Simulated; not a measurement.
Reaction (cleavage of the Sn–Si bond): `CO[SiH2][SnH3]` + `CC(=O)O` → `CC(=O)[O][SnH3]` + `CO[SiH3]`

Calculated with an electronic-structure code (gas phase, PBE0-D4/def2-TZVP geometries, no zero-point term in ΔE). CCSD(T)/CBS is the MP2 limit (def2-TZVPP, def2-QZVPP) plus CCSD(T) − MP2 in def2-TZVPP, frozen cores. Functionals use def2-TZVPP. B3LYP here is the variant with VWN-RPA as its local correlation; programs differ in this. Elements past krypton have def2 core potentials. For Sn outer-core shells are correlated without core-valence functions, which leaves a few kJ/mol of doubt a bond. One conformer a species, not always the lowest. Close contacts that the SMILES don't draw, and that count in the energies: Sn···O 2.65 Å in `CC(=O)[O][SnH3]`.

`CO[SiH2][SnH3]`:

```xyz
12

C     1.136   -1.373    0.977
O     1.068   -1.098   -0.403
Si    0.644    0.376   -0.998
Sn   -1.733    1.065   -0.282
H     1.861   -0.725    1.481
H     0.160   -1.246    1.461
H     1.450   -2.410    1.103
H     0.730    0.261   -2.474
H     1.599    1.424   -0.530
H    -1.877    1.194    1.418
H    -2.907   -0.058   -0.811
H    -2.131    2.590   -0.943
```

`CC(=O)O`:

Cartesian coordinates in Å:
```
C 0.597 0.030 -0.752
C -0.091 0.023 0.576
O 0.438 0.154 1.645
O -1.420 -0.152 0.444
H 0.409 -0.912 -1.270
H 0.190 0.829 -1.374
H 1.664 0.173 -0.609
H -1.787 -0.145 1.340
```

`CC(=O)[O][SnH3]`:

```xyz
11

C     1.885    0.483   -0.663
C     0.567   -0.095   -0.254
O     0.265   -1.270   -0.400
O    -0.272    0.752    0.284
Sn   -1.954   -0.342    0.724
H     2.373    0.927    0.207
H     1.721    1.285   -1.385
H     2.517   -0.288   -1.096
H    -1.594   -1.506    1.903
H    -2.843    0.960    1.387
H    -2.666   -0.908   -0.708
```

`CO[SiH3]`:

```xyz
9

C    -1.295   -0.318    0.272
O    -0.335   -0.050   -0.722
Si    1.227    0.306   -0.362
H    -1.016   -1.190    0.876
H    -2.247   -0.529   -0.219
H    -1.433    0.540    0.941
H     1.919    0.516   -1.655
H     1.866   -0.809    0.392
H     1.313    1.534    0.477
```

(1) Is it downhill or uphill in electronic energy at CCSD(T)/CBS, and by how much? (Best estimate.)

(2) What do these levels give: PBE-D4, r2SCAN, B3LYP, HF/def2-TZVPP, SCS-MP2/def2-QZVPP, CCSD/CBS(def2)? (An estimate is asked.)

Largest T1 diagnostic among the species: 0.016.

## Answers

(1) The calculation gave: Downhill: ΔE = -27.9 kJ/mol.

(2) Computed: PBE-D4 -10.1, r2SCAN -22.6, B3LYP -21.9, HF/def2-TZVPP -34.4, SCS-MP2/def2-QZVPP -34.8, CCSD/CBS(def2) -26.1 kJ/mol.

In def2-TZVPP, CCSD(T) changes the Hartree–Fock value by +7.4 kJ/mol (the triples alone add −1.8 kJ/mol) and MP2 changes it by +5.9 kJ/mol.

Wall-clock times of runs on species here (8 to 12 atoms): PBE-D4/def2-TZVPP single point (4 runs), 1.1 to 2.4 s each; PBE0-D4/def2-TZVPP single point (4 runs), 1.1 to 2.9 s each; MP2/def2-QZVPP single point (4 runs), 8.5 to 20 s each; PBE0-D4/def2-TZVP relaxation (4 runs), 15 to 70 s each; PBE0-D4/def2-TZVP vibrational analysis (3 runs), 43 s to 2.5 min each; CCSD(T)/def2-TZVPP single point (4 runs), 15 s to 4.5 min each. They ran on 2 to 4 threads of Arm Neoverse V2 (where recorded). Some hosts were shared, so the times are rough. The program was a development build.
